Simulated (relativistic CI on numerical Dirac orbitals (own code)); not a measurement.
## Pa51+: q coefficients and field-shift factors

Computed by Dirac-Coulomb-Breit CI, KLI orbitals optimised for each configuration, derivatives by finite differences, unscaled Slater integrals, QED left out (own radial code, finite nucleus).

CI space (outside the closed core [Ar] 3d10 4s2): 4p6 4d4, 4p6 4d3 4f, 4p5 4d5, 4p6 4d2 4f2, 4p6 4d2 5s2. Levels of other configurations are missing.

With x = (α/α₀)² − 1 an excitation energy changes as ω = ω₀ + qx; K = 2q/ω₀ is the relative enhancement. Terms are leading LS components, so labels can repeat. The field-shift factor is F = δν/δ⟨r²⟩ for the transition from the lowest level.

Lowest level 4p6 4d4 3P_0.

| Level | ω₀ (cm⁻¹) | q (cm⁻¹) | F (GHz/fm²) |
| --- | --- | --- | --- |
| 4p6 4d4 5D_1 | 400655 | 455200 | 31.4 |
| 4p6 4d4 3F_4 | 459365 | 452500 | 32.3 |
| 4p6 4d4 5D_2 | 471747 | 462700 | 33.1 |
| 4p6 4d4 3F_3 | 485927 | 459600 | 33.1 |
| 4p6 4d4 5D_2 | 840222 | 901800 | 63 |
| 4p6 4d4 5D_0 | 840406 | 909400 | 63.4 |
| 4p6 4d4 3H_4 | 858131 | 909200 | 63.7 |
| 4p6 4d4 5D_3 | 864318 | 910600 | 63.9 |
| 4p6 4d4 3H_5 | 885126 | 905100 | 64 |
| 4p6 4d4 1I_6 | 901932 | 904100 | 64.2 |
| 4p6 4d4 3D_1 | 903701 | 913700 | 64.8 |
| 4p6 4d4 3F_3 | 917187 | 904200 | 64.5 |
| 4p6 4d4 3G_4 | 924450 | 908600 | 64.9 |
| 4p6 4d4 3F_2 | 929065 | 910100 | 65 |
| 4p6 4d4 3F_2 | 980736 | 911000 | 66.1 |
| 4p6 4d4 3F_4 | 1005761 | 912100 | 66.5 |
| 4p6 4d4 1D_2 | 1060938 | 920800 | 68 |
| 4p6 4d4 1S_0 | 1132540 | 934400 | 70.1 |
| 4p6 4d4 5D_4 | 1297680 | 1.361e+06 | 95.6 |
| 4p6 4d4 3F_3 | 1301470 | 1.36e+06 | 95.6 |
| 4p6 4d4 3D_1 | 1322663 | 1.36e+06 | 96 |
| 4p6 4d4 3G_5 | 1334933 | 1.363e+06 | 96.4 |
| 4p6 4d4 3H_6 | 1340038 | 1.36e+06 | 96.3 |

At this charge energies of transitions that change n are usually good to better than 1 %, and those within a shell (Δn = 0) to a few per cent.

Q: Which transition from the lowest level has the largest |K|?

A: 4p6 4d4 5D_1 at 400655 cm⁻¹, K = 2.27.
